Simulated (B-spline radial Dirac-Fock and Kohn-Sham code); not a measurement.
Fr⁷¹⁺: scattering cross sections and density moments

System: the Fr⁷¹⁺ ion, configuration [Ne] 3s2 3p4.

The run's input, task.json:

```json
{"items": [{
  "Z": 87,
  "q": 71,
  "cfg": [[1, 0, 2], [2, 0, 2], [2, 1, 6], [3, 0, 2], [3, 1, 4]],
  "A": 223,
  "rrms": 5.6951,
  "do": ["scatter"],
  "s": [0.0, 0.05, 0.07, 0.08, 0.11, 0.13, 0.17, 0.21, 0.26, 0.33, 0.41, 0.51, 0.64, 0.8, 1.0, 1.26, 1.58, 1.98, 2.48, 3.11, 3.89, 4.88, 6.11],
  "pz": [0, 0.1, 0.14, 0.19, 0.26, 0.35, 0.48, 0.66, 0.9, 1.2, 1.7, 2.3, 3.2, 4.3, 6.0, 8.2, 11.0, 15.0, 21.0, 29.0, 39.0],
  "hv_scatter": [2000, 5000, 10000, 17479.3, 30000, 50000, 100000, 200000]
}]}
```

Launch: `python xray_run.py task.json out`

Model: Dirac-Fock densities. Program: a radial finite-basis atomic code.

| Quantity | Value |
| --- | --- |
| Sum of ⟨r⟩ | 1.381 bohr |
| Sum of ⟨r²⟩ | 0.1871 bohr² |
| Sum of ⟨1/r⟩ | 482.39 per bohr |
| Langevin diamagnetic susceptibility | -0.148 × 10⁻⁶ cm³/mol |
| Lamb shielding (α²/3)Σ⟨1/r⟩ | 8563 ppm |

Coherent scattering is the Thomson cross section weighted by f₀², without anomalous dispersion; incoherent scattering is Klein-Nishina weighted by S. The Lamb formula is the non-relativistic shielding expression. Electron correlation is left out. A dash stands where the photon energy is too low for the impulse approximation behind that column.

```
hν (keV)  coherent (b)  incoherent (b)  incoherent per electron (b)
       2         169.9               –                            –
       5         167.9               –                            –
      10         161.2               –                            –
 17.4793         145.3               –                            –
      30         113.3               –                            –
      50         73.99           3.069                        0.192
     100         33.67           4.391                        0.274
     200         11.81           4.862                        0.304
```

Values without a named source are computed, but for edge energies of neutral atoms, which are taken from tables.
